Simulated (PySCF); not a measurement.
Identify the compound

An unknown has the formula C4H11NOSi. Its calculated NMR data are:

1H NMR (400 MHz, computed): δ 8.70 (m, 1H), 8.55 (m, 1H), 5.14 (s, 2H), 4.32 (sept, 1H), 1.34 (d, 6H).

13C{1H} NMR (computed): δ 169.1 (CH2), 71.4 (CH), 28.1 (CH3, 2C).

Non-relativistic Hamiltonian, no solvent, one computed conformer, averaged over atoms made equivalent by symmetry, fast rotation or ring inversion. Coordinates at the GFN2-xTB level; shielding tensors at PBE0/pcSseg-1 (GIAO); PySCF 2.14.

Scale: 1H and 13C vs TMS (reference shieldings calculated alike).

Task: Which of these isomers gave the spectra?
A. C=N[SiH2]OC(C)C
B. C=C(C)O[SiH2]NC
C. CCC/C=N/[SiH2]O
D. CCC/C=N\[SiH2]O

Result: A. 

- The formula gives 1 degree of unsaturation (no ring in the answer).
- 3 carbon signals for 4 carbons: some carbons are equivalent by symmetry or fast rotation.
- Carbon types of the structure: 1 × CH, 1 × CH2, 2 × CH3, leaving 2 H on heteroatoms.
- δC 169.1: C=N carbon.
- δC 71.4: sp3 CH bonded to O; the inductive effect lowers its shielding.
- δC 28.1: methyl carbon; saturated and bonded to C and H only.
- δH 8.70, 8.55: hydrogen on a C=N carbon.
- δH 4.32: hydrogen on an sp3 CH bonded to O; its carbon carries O, hence the downfield position.

The others: CCC/C=N\[SiH2]O would give 4 carbon signals, not 3; CCC/C=N/[SiH2]O would give 4 carbon signals, not 3; C=C(C)O[SiH2]NC would give 4 carbon signals, not 3.

Shifts are as computed. Against solution values, carbons near 30 ppm lie about +3 ppm off and those near 130 ppm about +5 ppm. Of 1211 compounds with measured shifts, 218 miss one by over three times the rms of a fit or turn the order of signals round; such compounds aren't used in these exercises. No couplings were computed; multiplicities are counted from neighbouring protons, with m where these are inequivalent, close in shift, in a saturated or five-membered ring or joined by F or P, and br s for small geminal =CH2 splittings.

Cost: 4 timed runs behind this (PBE0/pcSseg-1 NMR shielding; inputs of 18 atoms) took 48 to 64 s of wall time each, on one thread of Arm Neoverse N1. The hosts were shared, so the times are rough.
